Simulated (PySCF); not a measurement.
**Atomic charges by several schemes**

Species: C4H8Si.
Geometry (PBE0-D3(BJ)/def2-SVP, Å), atoms numbered from 1 in this order:
```
atom  x, y, z in Å
C1     2.3691    1.4542    0.1701
C2     1.6830    0.4548    0.0592
Si3    0.6075   -1.0321   -0.0851
C4    -0.9974   -0.7368    0.8528
C5    -1.7846    0.4790    0.3729
H6     2.9800    2.3343    0.2661
H7     1.3433   -2.2069    0.4718
H8     0.3413   -1.2735   -1.5365
H9    -0.7354   -0.6362    1.9203
H10   -1.6042   -1.6558    0.7745
H11   -2.6951    0.6346    0.9725
H12   -2.0974    0.3694   -0.6779
H13   -1.1821    1.3985    0.4403
```

Density: PBE0/pcSseg-1 (PySCF); schemes: Mulliken, IAO, Hirshfeld and ESP-fitted. The structure is a single PBE0-D3(BJ)/def2-SVP conformer in the gas phase; no vibrational or solvent corrections.

Q: For which atoms does the sign change between the 4 schemes (beyond +0.03 e in one, beyond −0.03 e in another)?

A: For none.

Q: At which atom do the 4 schemes differ most?

A: At C4: from -0.573 (Mulliken) to -0.050 e (ESP-fitted), 0.523 e apart.

Q: Do the Mulliken, IAO, Hirshfeld and ESP-fitted schemes agree on where the charge is highest?

A: All schemes agree: Mulliken Si3 (+0.672); IAO Si3 (+0.776); Hirshfeld Si3 (+0.355); ESP-fitted Si3 (+0.411).

Q: Tabulate the Mulliken, IAO, Hirshfeld and ESP-fitted charges.

A: In e:

```tsv
atom	environment	Mulliken	IAO	Hirshfeld	ESP-fitted
C1	terminal alkyne carbon	-0.206	-0.189	-0.087	-0.348
C2	alkyne carbon	-0.189	-0.331	-0.154	-0.152
Si3	SiH2 silicon	+0.672	+0.776	+0.355	+0.411
C4	sp3 carbon bound to silicon	-0.573	-0.532	-0.150	-0.050
C5	methyl carbon	-0.301	-0.403	-0.113	-0.217
H6	alkyne hydrogen	+0.086	+0.201	+0.099	+0.302
H7	Si–H hydrogen	-0.084	-0.114	-0.074	-0.107
H8	Si–H hydrogen	-0.081	-0.119	-0.076	-0.096
H9	methylene hydrogen	+0.152	+0.148	+0.042	+0.038
H10	methylene hydrogen	+0.148	+0.146	+0.042	+0.030
H11	methyl hydrogen	+0.123	+0.140	+0.040	+0.059
H12	methyl hydrogen	+0.121	+0.136	+0.040	+0.062
H13	methyl hydrogen	+0.130	+0.142	+0.036	+0.069
```

Mean size of the charges over all atoms: IAO 0.260 e, Mulliken 0.220 e, ESP-fitted 0.149 e, Hirshfeld 0.101 e. Each set sums to the total charge, 0, to within 0.001 e. The IAO scheme counts the electrons in orthogonalised intrinsic atomic orbitals, a minimal basis polarised so that it spans the occupied orbitals exactly. The ESP scheme is a least-squares fit of atom-centred charges to the potential on four shells outside the van der Waals surface, with the total charge fixed.

Q: How closely do the schemes follow one another over all atoms?

A: Correlation coefficient and root-mean-square difference: Mulliken with IAO 0.98, 0.068 e; IAO with Hirshfeld 0.97, 0.199 e; Mulliken with Hirshfeld 0.93, 0.170 e; Hirshfeld with ESP-fitted 0.87, 0.103 e; IAO with ESP-fitted 0.82, 0.198 e; Mulliken with ESP-fitted 0.76, 0.187 e.

Q: Sum the charges by element, for elements with more than one atom.

A: 
```json
{"element": "C", "atoms": "4", "Mulliken": "-1.268", "IAO": "-1.456", "Hirshfeld": "-0.505", "ESP-fitted": "-0.768"}
{"element": "H", "atoms": "8", "Mulliken": "+0.596", "IAO": "+0.680", "Hirshfeld": "+0.150", "ESP-fitted": "+0.357"}
```

Q: How many electrons does the ESP-fitted scheme count on Si3?

A: Z − q = 14 − (+0.411) = 13.589.

Time and hardware: the PBE0/pcSseg-1 NMR shielding run behind this (13 atoms in its input) needed 15 s of wall time on one thread of Arm Neoverse V1, with a peak memory of 0.65 GiB. The host was shared with other jobs.
